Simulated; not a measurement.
The mendelevium ion Md97+, 4 electrons, occupied as [He] 2s2. All-electron calculation, Dirac Kohn-Sham, LB94 model potential, spin-unpolarised, spherical densities, finite nucleus; Fermi nuclear charge, rms radius 5.89 fm (estimated from 0.836 A^(1/3) + 0.57 fm). Program: a radial shooting solver on a logarithmic mesh with Libxc functionals.

Normalised radial functions P(r) = r R(r) (large component), r in bohr:

r	2s1/2
0.001046	1.6046
0.001373	1.8504
0.001816	2.1092
0.002403	2.3521
0.003179	2.5440
0.004207	2.6318
0.005521	2.5493
0.007306	2.2060
0.009666	1.5146
0.01279	0.4241
0.01679	-0.9771
0.02221	-2.5735
0.02939	-3.9424
0.03889	-4.6043
0.05104	-4.2691
0.06753	-3.0600
0.08936	-1.6034
0.1182	-0.5647
0.1552	-0.1253

2s1/2: eigenvalue -41135 eV, 1 radial node at r = 0.0140 bohr, <r> = 0.0470 bohr, 90 % of the charge inside 0.0748 bohr.

Run time: the calculation behind this took 0.03 s of wall time on one thread (processor not recorded).
